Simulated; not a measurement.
A set of 12 reactions (ligand exchange), with CCSD(T)/CBS values in kJ/mol:

```tsv
reaction	ΔE
`CB[SiH2][AlH2]` + `O=C[TeH]` → `O=C[Te][SiH2][AlH2]` + `BC`	-95.7
`[CH3][AlH][O][SiH2][GaH2]` + `PS` → `S[PH][GaH2]` + `[CH3][AlH][O][SiH3]`	-62.0
`[F][Ge]([F])([F])[Cl]` + `CNC` → `C[N](C)[Ge]([F])([F])[F]` + HCl	26.5
`[NH2][AlH][Br]` + NH₃ → `[NH2][AlH][NH2]` + HBr	83.2
`C=C1[Se][SiH]1[SiH3]` + `C[NH][GeH3]` → `C[N]([SiH3])[GeH3]` + `C=C1[SiH2][Se]1`	-44.6
`[AlH2][CH]1C=COC1` + `C[SeH]` → `C[Se][AlH2]` + `C1=COCC1`	-128.4
`C=N[SiH2]Cl` + `C=CN[SiH2]Cl` → `C=CN([SiH2]Cl)[SiH2]Cl` + `C=N`	-8.7
`B[SiH2][SiH2]Cl` + `C=N` → `B[SiH2]N=C` + `[SiH3]Cl`	-31.3
`C[S][Mg][NH2]` + NH₃ → `[NH2][Mg][NH2]` + CH₃SH	59.5
`C=C(CCl)[SiH2]F` + `CN[SiH](O)O` → `CN([SiH2]F)[SiH](O)O` + `C=CCCl`	-71.8
`N[SiH](F)S` + NH₃ → `N[SiH](N)F` + H₂S	-5.8
`[F][Al]([F])[SeH]` + CH₃OH → `C[O][Al]([F])[F]` + H₂Se	-9.2
```

Program: an electronic-structure code. Geometries: PBE0-D4/def2-TZVP. ΔE: electronic, gas phase. CCSD(T)/CBS is the MP2 limit (def2-TZVPP, def2-QZVPP) plus CCSD(T) − MP2 in def2-TZVPP, frozen cores. This one scheme is used for every species. DFT in def2-TZVPP. B3LYP here is the variant with VWN-RPA as its local correlation; programs differ in this. Elements past krypton have def2 core potentials. For Br, Ga, Ge, Mg, Se, Te outer-core shells are correlated without core-valence functions, which leaves a few kJ/mol of doubt a bond. Scalar relativity is left out up to krypton. One conformer a species, not always the lowest. Close contacts that the SMILES don't draw, and that count in the energies: Al···Te 2.86 Å in `O=C[Te][SiH2][AlH2]`; Ga···S 2.53 Å in `S[PH][GaH2]`; Cl···B 2.28 Å in `B[SiH2][SiH2]Cl`.

(1) Give the mean, mean absolute and largest difference (level minus CCSD(T)/CBS, kJ/mol) for: r2SCAN-D4, PBE0-D4, B3LYP-D4, ωB97M-V, PBE, r2SCAN, PBE0, B3LYP, HF/def2-TZVPP, MP2/def2-TZVPP, CCSD/def2-TZVPP, CCSD(T)/def2-TZVPP, HF/def2-QZVPP, HF/CBS(def2). (An estimate is asked.)

The largest T1 diagnostic in the set is 0.016, for `O=C[TeH]` (customary mark 0.02).

CCSD(T)/CBS is a level of theory with its own doubt, and the functionals carry their triple-zeta basis error, so these figures describe this set and don't rank the functionals.

Results:

(1) The program gave:
```json
{"level": "r2SCAN-D4", "mean": "5.1", "mean absolute": "5.3", "largest": "12.0"}
{"level": "PBE0-D4", "mean": "8.0", "mean absolute": "8.0", "largest": "20.3"}
{"level": "B3LYP-D4", "mean": "2.2", "mean absolute": "5.0", "largest": "13.3"}
{"level": "ωB97M-V", "mean": "1.7", "mean absolute": "3.4", "largest": "8.3"}
{"level": "PBE", "mean": "11.5", "mean absolute": "11.7", "largest": "25.2"}
{"level": "r2SCAN", "mean": "5.4", "mean absolute": "5.6", "largest": "13.9"}
{"level": "PBE0", "mean": "9.1", "mean absolute": "9.1", "largest": "16.0"}
{"level": "B3LYP", "mean": "4.1", "mean absolute": "9.9", "largest": "22.7"}
{"level": "HF/def2-TZVPP", "mean": "-1.7", "mean absolute": "18.1", "largest": "-59.5"}
{"level": "MP2/def2-TZVPP", "mean": "-2.3", "mean absolute": "3.6", "largest": "-7.9"}
{"level": "CCSD/def2-TZVPP", "mean": "-0.7", "mean absolute": "4.7", "largest": "14.7"}
{"level": "CCSD(T)/def2-TZVPP", "mean": "-0.2", "mean absolute": "2.6", "largest": "9.3"}
{"level": "HF/def2-QZVPP", "mean": "-2.2", "mean absolute": "18.5", "largest": "-61.5"}
{"level": "HF/CBS(def2)", "mean": "-2.3", "mean absolute": "18.6", "largest": "-61.8"}
```

Wall times of runs on species here (2 to 15 atoms): PBE0-D4/def2-TZVPP single point (45 runs), 0.2 to 20 s each on 2 to 4 threads, plus one NVIDIA H100 GPU for 5 of the runs; r2SCAN-D4/def2-TZVPP single point (45 runs), 0.45 to 14 s each on 2 to 4 threads, plus one NVIDIA H100 GPU for 5 of the runs; wB97M-V/def2-TZVPP single point (45 runs), 0.7 to 39 s each on 2 to 4 threads, plus one NVIDIA H100 GPU for 5 of the runs; CCSD(T)/def2-QZVPP single point (13 runs), 0.95 s to 8.8 min each on 2 to 4 threads, plus one NVIDIA H100 GPU for 2 of the runs; PBE0-D4/def2-TZVP relaxation (45 runs), 0.6 s to 3 min each on 2 to 4 threads, plus one NVIDIA H100 GPU for 5 of the runs; PBE0-D4/def2-TZVP vibrational analysis (40 runs), 1.5 s to 9.5 min each on 2 to 4 threads, plus one NVIDIA H100 GPU for 3 of the runs. They ran on various AMD EPYC, Arm Neoverse and Intel Xeon processors (where recorded). Some hosts and some GPUs were shared, and the program was a development build.
